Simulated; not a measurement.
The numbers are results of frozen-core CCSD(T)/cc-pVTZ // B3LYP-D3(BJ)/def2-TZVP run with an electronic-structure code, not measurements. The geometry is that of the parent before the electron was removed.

Input:
```yaml
crystal:
  periodic: [false, false, false]
  atoms:
    - { symbol: N, position_ang: [2.469686, -0.028378, -0.010876] }
    - { symbol: C, position_ang: [1.317994, -0.014642, -0.005589] }
    - { symbol: Ge, position_ang: [-0.614741, 0.007049, 0.002691] }
    - { symbol: H, position_ang: [-1.046156, 1.306851, -0.677802] }
    - { symbol: H, position_ang: [-1.07472, -1.226379, -0.775612] }
    - { symbol: H, position_ang: [-1.052062, -0.0445, 1.46719] }
basis:
  gaussian: { orbitals: cc-pVTZ }
correlation:
  method: ccsd_t
total_charge: 1
magnetization:
  spin_polarized: true
  initial_magnetization: 1
```

Output:

```
WARN dft: RAYON_NUM_THREADS=2 ignored (pool sized by the plan → 2); use --threads N
Functional definition: HF
869 factors; integrals over basis functions are off by at most 1.3e-3 eV
mean field evaluation 1: about -59015.2958 eV, gradient 3.5e1 eV
mean field evaluation 2: about -59015.3020 eV, gradient 3.5e1 eV
mean field evaluation 4: about -59022.7212 eV, gradient 4.6e0 eV
mean field evaluation 8: about -59023.7044 eV, gradient 1.6e0 eV
mean field evaluation 16: about -59023.8596 eV, gradient 2.7e-3 eV
mean field evaluation 32: about -59023.8597 eV, gradient 7.6e-5 eV
mean field evaluation 64: about -59023.8596 eV, gradient 2.2e-2 eV
mean field evaluation 96: about -59023.8596 eV, gradient 6.9e-3 eV
mean field evaluation 128: about -59023.8596 eV, gradient 8.1e-2 eV
mean field evaluation 160: about -59023.8597 eV, gradient 4.1e-3 eV
mean field evaluation 192: about -59022.4918 eV, gradient 4.3e0 eV
mean field evaluation 224: about -59023.8597 eV, gradient 3.9e-3 eV
mean field evaluation 256: about -59023.8596 eV, gradient 3.8e-3 eV
mean field evaluation 288: about -59023.8597 eV, gradient 1.4e-3 eV
mean field evaluation 320: about -59023.8564 eV, gradient 3.5e-1 eV
mean field evaluation 352: about -59022.4753 eV, gradient 3.4e0 eV
mean field evaluation 384: about -59023.8534 eV, gradient 2.5e-1 eV
mean field evaluation 416: about -59022.4683 eV, gradient 9.7e-1 eV
mean field evaluation 448: about -59023.0033 eV, gradient 2.3e0 eV
mean field evaluation 480: about -59023.8541 eV, gradient 3.2e-1 eV
mean field evaluation 512: about -59023.8596 eV, gradient 8.0e-3 eV
mean field evaluation 544: about -59018.7783 eV, gradient 1.7e0 eV
mean field evaluation 576: about -59022.3627 eV, gradient 8.4e-1 eV
mean field evaluation 608: about -59022.1241 eV, gradient 5.1e0 eV
mean field evaluation 640: about -59017.6881 eV, gradient 5.3e-4 eV
mean field evaluation 672: about -59016.3955 eV, gradient 1.6e0 eV
mean field evaluation 704: about -59016.5842 eV, gradient 3.0e-1 eV
mean field evaluation 736: about -59015.2620 eV, gradient 8.9e-2 eV
mean field evaluation 768: about -59016.0932 eV, gradient 1.7e-1 eV
mean field evaluation 800: about -59016.0931 eV, gradient 1.6e-3 eV
mean field evaluation 832: about -59015.6612 eV, gradient 7.0e-2 eV
mean field evaluation 864: about -59015.6689 eV, gradient 2.8e-1 eV
mean field evaluation 896: about -59013.7295 eV, gradient 1.7e1 eV
mean field evaluation 928: about -59021.6950 eV, gradient 1.3e1 eV
mean field evaluation 960: about -59023.8491 eV, gradient 3.8e-1 eV
mean field evaluation 992: about -59021.9926 eV, gradient 3.8e0 eV
mean field evaluation 1024: about -59022.4547 eV, gradient 3.2e0 eV
mean field evaluation 1056: about -59023.8597 eV, gradient 2.0e-4 eV
mean field -59023.85966991 eV, -2169.0868350600 hartree, gradient 1.7e-10 eV, S^2 0.758469; 16 other end points of the search recorded, 0 dependent functions left out
determinant -59023.85966991 eV, -2169.0868350600 hartree, with singles and doubles -59037.85443826 eV, -2169.6011333112 hartree
determinant -59023.85965784 eV, -2169.0868346165 hartree, with singles and doubles -59037.85441129 eV, -2169.6011323199 hartree
determinant -59023.85964681 eV, -2169.0868342111 hartree, with singles and doubles -59037.85444727 eV, -2169.6011336423 hartree
determinant -59023.85961661 eV, -2169.0868331015 hartree, with singles and doubles -59037.85439124 eV, -2169.6011315832 hartree
determinant -59023.39093637 eV, -2169.0696094203 hartree, with singles and doubles -59037.57224180 eV, -2169.5907627825 hartree
determinant -59023.85966991 eV, -2169.0868350600 hartree, with singles and doubles -59037.73735298 eV, -2169.5968305064 hartree
determinant -59023.85965784 eV, -2169.0868346165 hartree, with singles and doubles -59037.73733412 eV, -2169.5968298132 hartree
determinant -59023.85964681 eV, -2169.0868342111 hartree, with singles and doubles -59037.73734849 eV, -2169.5968303414 hartree
determinant -59023.85961661 eV, -2169.0868331015 hartree, with singles and doubles -59037.73730008 eV, -2169.5968285623 hartree
determinant -59023.39093637 eV, -2169.0696094203 hartree, with singles and doubles -59037.48886200 eV, -2169.5876986314 hartree
mean field evaluation 1088: about -59023.8596 eV, gradient 1.5e-1 eV
mean field evaluation 1120: about -59023.8597 eV, gradient 3.1e-9 eV
11 core orbitals not correlated
reference -59023.85961661 eV, -2169.0868331013 hartree; 13, 12 occupied and 121, 122 virtual orbitals, 869 factors
second order -12.77260032 eV of doubles, -0.00000000 eV of singles
cycle   1  -13.87767859 eV  change    4.9e-6 eV  update   1.6e-3
cycle   2  -13.87767718 eV  change    1.4e-6 eV  update   3.6e-4
cycle   3  -13.87768060 eV  change   -3.4e-6 eV  update   1.2e-4
cycle   4  -13.87768212 eV  change   -1.5e-6 eV  update   1.3e-4
cycle   5  -13.87768352 eV  change   -1.4e-6 eV  update   1.0e-4
cycle   6  -13.87768397 eV  change   -4.5e-7 eV  update   7.6e-5
cycle   7  -13.87768445 eV  change   -4.9e-7 eV  update   3.6e-5
cycle   8  -13.87768451 eV  change   -5.3e-8 eV  update   1.3e-5
perturbative correction -0.63783420 eV, -0.0234399745 hartree
Total energy: -59038.37513531 eV, -2169.6202685748 hartree
```

Cost: very roughly 40 core-minutes.
